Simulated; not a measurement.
Program: an electronic-structure code.

Input file:

```yaml
accuracy: low
crystal:
  lattice:
    - [0.0, 5.43, 5.43]
    - [5.43, 0.0, 5.43]
    - [5.43, 5.43, 0.0]
  atoms:
    - { symbol: Si, position: [0.01109151, -0.01370187, 0.01460096] }
    - { symbol: Si, position: [0.17266692, 0.13143692, 0.06758474] }
    - { symbol: Si, position: [0.04412107, -0.03696907, 0.44676838] }
    - { symbol: Si, position: [0.17064176, 0.05705869, 0.64103292] }
    - { symbol: Si, position: [0.02698083, 0.53192801, -0.02055282] }
    - { symbol: Si, position: [0.18632904, 0.60578114, 0.11446611] }
    - { symbol: Si, position: [0.04730439, 0.46390382, 0.51893239] }
    - { symbol: Si, position: [0.18940564, 0.60893264, 0.61081068] }
    - { symbol: Si, position: [0.55131218, -0.04747032, -0.04001273] }
    - { symbol: Si, position: [0.67262254, 0.02714861, 0.12265619] }
    - { symbol: Si, position: [0.55315446, -0.05383308, 0.49684986] }
    - { symbol: Si, position: [0.70230926, 0.07338015, 0.59143259] }
    - { symbol: Si, position: [0.56822766, 0.41189312, -0.01156892] }
    - { symbol: Si, position: [0.65035098, 0.58210804, 0.1166415] }
    - { symbol: Si, position: [0.58179969, 0.44292995, 0.46907917] }
    - { symbol: Si, position: [0.68329935, 0.56795966, 0.613837] }
    - { symbol: Ge, position: [0.28984622, 0.20604562, 0.27302274] }
basis:
  ecutwfc: 420.0
kpoints:
  mp_grid: { grid: [2, 2, 2] }
hamiltonian:
  xc: pbe
  dispersion: d3bj
  pseudopotentials: { kind: paw, paw: { folder: soft_1 } }
scf:
  occupations: { method: fermi_dirac, width: 0.05 }
  lower_state_search: "off"
  max_iter: 60
md:
  timestep: 2
  n_steps: 25
  ensemble: nvt_langevin
  temperature: 840.0
  initial_velocities: maxwell_boltzmann
  seed: 299882
  friction: 0.05
  pressure: 1.0
```

Run as:

```bash
$ dft run input.yaml --threads 1 --pin off --max-ram 3072MiB --backend cpu --events-out ev --progress --plain --runs-dir out
```

Q: Does this input run?

A: The input was rejected before any iteration.

```
Error: invalid value for `md.pressure`: only applies to ensemble: npt_langevin — drop it or switch ensemble
```

Time and hardware: the PBE-D3(BJ) dynamics run behind this (17 atoms in its input) lasted 0.02 s of wall time on one thread of Arm Neoverse V2. The host was shared, and the program was a development build.
